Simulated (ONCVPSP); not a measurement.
Plane-wave convergence, ONCV potential for scandium

```json
{
  "Element": "Sc",
  "Generator": "ONCVPSP 4.0.1",
  "Type": "optimised norm-conserving Vanderbilt (ONCV)",
  "Functional": "PBE",
  "Relativity": "scalar-relativistic",
  "Frozen core": "[Ne]",
  "Valence charge": "11",
  "Reference configuration": "3s2 3p6 3d1 4s2",
  "Partial waves": "3s+4s: rc 1.90 bohr, ncon 4, nbas 7, qcut 7.1 1/bohr, 3 projectors, debl 0.7 Ha; 3p: rc 1.15 bohr, ncon 4, nbas 9, qcut 8.6 1/bohr, 2 projectors, debl 3.9 Ha; 3d: rc 2.00 bohr, ncon 4, nbas 9, qcut 9.1 1/bohr, 2 projectors, debl 3.3 Ha",
  "Local potential": "polynomial inside 1.00 bohr (lpopt 2, dvloc0 6 Ha)",
  "Core correction": "Teter function, fcfact 3, rcfact 1.05"
}
```

Q: For each optimised wave give the share of its norm inside rc, the residual kinetic energy above qcut (Ha) and the cutoffs (Ha) for errors of 10, 1, 0.1 and 0.01 mHa per electron.

A:

```tsv
wave	norm inside rc	residual KE	10 mHa	1 mHa	0.1 mHa	0.01 mHa
3s	0.962	1.6e-07	5.3	13.7	17.8	20.7
4s	0.057	4.1e-07	3.7	11.3	16.9	20.8
s projector 3	0.092	1.1e-06	4.4	13.8	18.7	22.3
3p	0.541	7.7e-05	12.2	23.9	35.5	171.8
p projector 2	0.064	7.0e-05	12.7	17.4	35.3	64.6
3d	0.654	9.0e-08	20.5	25.7	30.1	33.6
d projector 2	0.171	8.6e-07	25.2	30.7	34.9	38.1
```

The occupied waves need 26 Ha and 36 Ha for 1 and 0.1 mHa. 1 of 4 tests not solved or not reliable.

The ONCVPSP run behind this needed 5.9 s on one thread (processor not recorded).
